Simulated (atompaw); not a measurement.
**palladium (Pd): PAW (atompaw) pseudisation with PBEsol, scalar-relativistic reference atom.**

palladium (Pd), PAW, made with atompaw 4.2.0.5 (PBEsol, scalar-relativistic). Core [Ar] 3d10, reference 4s2 4p6 4d9.75 5s0 5p0 (charge +0.25). Waves: 4s (bound): rc 1.55 bohr; 5s (bound, empty): rc 2.05 bohr; 4p (bound): rc 1.80 bohr; 5p (bound, empty): rc 2.05 bohr; 4d (bound): rc 2.05 bohr; 4d channel at 2.55 Ry: rc 2.05 bohr. Local part: troulliermartins scheme with l = 3 at 0 Ry, radius 1.40 bohr. Core correction: smooth core density matched at 1.95 bohr. Augmentation charge: besselshape compensation charge, radius 1.80 bohr; PAW radius 2.05 bohr; waves and projectors: custom rrkj vanderbiltortho.

Q: Is a potential produced?

A: No. atompaw 4.2.0.5 stopped with "atompaw: The overlap operator has at least one negative eigenvalue!": the overlap operator built from these waves and projectors is not positive definite.

The atompaw run behind this lasted 4 s of wall time on one thread (processor not recorded).
